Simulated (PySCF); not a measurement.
C2H6O3Si. Atoms are numbered in the order given.

```xyz
12

O     -1.2080     1.6105     0.0000
Si    -0.0354     0.4470     0.0000
O      1.4022     1.2846     0.0000
C     -0.1778    -1.0514     1.1431
O      0.1311    -1.8903     0.0000
C     -0.1778    -1.0514    -1.1431
H     -0.8958     2.5235     0.0000
H      2.2205     0.7749     0.0000
H      0.5454    -1.2335     1.9567
H     -1.1946    -1.2554     1.5365
H      0.5454    -1.2335    -1.9567
H     -1.1946    -1.2554    -1.5365
```

Coordinates come from a r2SCAN-D4/def2-SVP optimisation. The structure was generated by enumeration, and PubChem lists no compound with its InChIKey, so it may never have been made. One conformer was computed; it need not be the lowest.

The numbers are results of PBE/def2-TZVP (PySCF), not measurements.

ESP charges are fitted to the potential on shells at 1.4 to 2.0 van der Waals radii. Atomic charges (e):

```
atom  Löwdin    IAO  Mulliken  ESP fit  meta-Löwdin
----  ------  -----  --------  -------  -----------
O1     -0.09  -0.77     -0.50    -0.69        -0.72
Si2     0.00   1.40      0.59     0.81         1.24
O3     -0.10  -0.78     -0.49    -0.71        -0.73
C4     -0.40  -0.40     -0.21    -0.35        -0.30
O5      0.14  -0.39     -0.23    -0.20        -0.38
C6     -0.40  -0.40     -0.21    -0.35        -0.30
H7      0.18   0.37      0.32     0.46         0.36
H8      0.18   0.37      0.32     0.45         0.35
H9      0.12   0.15      0.11     0.13         0.12
H10     0.12   0.14      0.10     0.16         0.12
H11     0.12   0.15      0.11     0.13         0.12
H12     0.12   0.14      0.10     0.16         0.12
```

Computed Mayer and Wiberg (Löwdin basis) orders of the bonds:
| bond | Mayer | Wiberg |
|---|---|---|
| O1–Si2 | 1.25 | 1.69 |
| Si2–O3 | 1.23 | 1.66 |
| Si2–C4 | 0.95 | 1.05 |
| C4–O5 | 1.00 | 1.42 |
| Si2–C6 | 0.95 | 1.05 |
| O5–C6 | 1.00 | 1.42 |
| O1–H7 | 0.87 | 1.01 |
| O3–H8 | 0.88 | 1.02 |
| C4–H9 | 0.94 | 0.90 |
| C4–H10 | 0.92 | 0.89 |
| C6–H11 | 0.94 | 0.90 |
| C6–H12 | 0.92 | 0.89 |
